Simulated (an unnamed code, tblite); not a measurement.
Cost and result up the ladder for `CCCCCCCCCCCCCCB(O)O` (48 atoms). Total charge 0; singlet. Geometry: r2SCAN-D4/def2-SVP.

Cartesian coordinates in Å:
```
C -6.114 -3.285 3.843
C -5.288 -2.013 3.692
C -4.149 -2.149 2.684
C -3.325 -0.872 2.528
C -2.112 -0.996 1.604
C -2.456 -1.285 0.142
C -1.242 -1.407 -0.781
C -0.429 -0.124 -0.947
C 0.721 -0.263 -1.941
C 1.536 1.015 -2.117
C 2.701 0.860 -3.093
C 3.465 2.155 -3.380
C 4.062 2.847 -2.150
C 5.039 1.994 -1.337
B 5.718 2.726 -0.099
O 5.405 4.003 0.266
O 6.655 2.110 0.682
H -5.488 -4.129 4.180
H -6.572 -3.579 2.884
H -6.926 -3.160 4.576
H -4.870 -1.721 4.674
H -5.943 -1.177 3.386
H -3.482 -2.977 2.994
H -4.571 -2.452 1.708
H -3.981 -0.059 2.161
H -2.981 -0.549 3.528
H -1.529 -0.060 1.665
H -1.443 -1.793 1.983
H -3.036 -2.222 0.081
H -3.126 -0.489 -0.237
H -1.583 -1.739 -1.779
H -0.579 -2.211 -0.409
H -1.101 0.693 -1.275
H -0.020 0.197 0.028
H 1.390 -1.081 -1.613
H 0.321 -0.581 -2.924
H 1.912 1.337 -1.128
H 0.872 1.830 -2.464
H 3.396 0.090 -2.709
H 2.318 0.459 -4.049
H 4.279 1.938 -4.095
H 2.789 2.864 -3.894
H 3.241 3.191 -1.492
H 4.578 3.765 -2.492
H 5.834 1.602 -2.001
H 4.525 1.090 -0.954
H 4.743 4.393 -0.315
H 6.843 1.213 0.384
```

The unnamed code on 2 threads of AMD EPYC 7R13 on a shared host and a share (18 GiB) of an NVIDIA H100 80GB HBM3; xTB runs through tblite on one thread. Times are rough, summed over both states, and most runs start from the orbitals of an earlier one. PBE0-D4/def2-TZVP serves as the yardstick here, not as an exact answer. The other state is a doublet.

The xTB rows come from tblite. LC-ωPBE has ω = 0.4 bohr⁻¹. Single mean-field runs in def2-TZVP are fitted with def2-universal-jkfit. HOMO above LUMO, or a gap near zero within one spin, warns that the state may not be the lowest or that an electron is smeared out.

Raw xTB energies of ions are shifted by several eV.

```csv
level,functions,wall time
GFN2-xTB,99,-
GFN1-xTB,130,-
PBE-D4/def2-TZVP,713,17 s
PBE0-D4/def2-TZVP,713,21 s
LC-ωPBE/def2-TZVP (with forces),713,23 s
```

Q: Estimate what each level gives for the vertical IE (eV).

A: 
```tsv
level	vertical IE (eV)	difference from PBE0-D4/def2-TZVP (eV)	remarks
GFN2-xTB	12.66	3.01	–
GFN1-xTB	13.95	4.31	–
PBE-D4/def2-TZVP	8.77	-0.88	gap within one spin near zero (+1 doublet)
PBE0-D4/def2-TZVP	9.65	0.00	–
LC-ωPBE/def2-TZVP (with forces)	10.77	1.13	–
```
